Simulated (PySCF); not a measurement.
C$_{2}$H$_{6}$N (SMILES [CH2-]NC), charge -1, singlet, at a GFN2-xTB geometry (in this run its highest filled SCF level lies above zero, so its values depend strongly on the basis, on diffuse functions most of all); B3LYP/def2-SV(P) (PySCF).

This input is right and runs as meant.

PySCF was given this input:
```python
from pyscf import gto, scf, dft

mol = gto.M(
    atom='''
C     0.06838840   -0.34344719    1.28001260
N    -0.02031578    0.57728452    0.03028326
C    -0.01464409   -0.23244926   -1.15661628
H     0.07446949    0.42980237    2.12358233
H    -1.00128293   -0.74920637    1.34561699
H     0.85112316    1.11606852    0.04720825
H     0.82050456   -0.96673735   -1.22449252
H     0.01871469    0.39617056   -2.06419785
H    -0.94378425   -0.81171072   -1.18007793
''',
    basis='def2-sv(p)',
    charge=-1,
    verbose=4,
)

mf = dft.RKS(mol)
mf.xc = 'b3lyp'
mf.kernel()
```

It converges to -134.34325 Eh.

Edit:
```diff
     charge=-1,
+    max_memory=4,
 )
```

Task: What does the program do after this edit?

Result: max_memory was typed in GB, but PySCF reads MB. The program accepts it and gives the same energy as the correct input, -134.34325 Eh, so here the slip does no harm.

Edit:
```diff
-H     0.07446949    0.42980237    2.12358233
```

Task: Predict the outcome of the edited job.

Result: The line of atom 4 (H) was lost. The program stops before any SCF cycle: `RuntimeError: Electron number 25 and spin 0 are not consistent`.

Edit:
```diff
 mf.xc = 'b3lyp'
+mf.max_cycle = 4
 mf.kernel()
```

Task: Predict the outcome of the edited job.

Result: max_cycle is too small for the SCF. The run doesn't converge: `SCF not converged.`.

Edit:
```diff
-H     0.01871469    0.39617056   -2.06419785
+H     0.00036736    0.05042966   -1.56502799
```

Task: What does the program do after this edit?

Result: Atom 8 was placed far too close to atom 3. The run ends without an error, but with the wrong result: -133.36382 Eh against -134.34325 Eh for the correct input (614.6 kcal/mol). Signs: nuclear repulsion 80.21 Eh in place of 75.81 Eh.
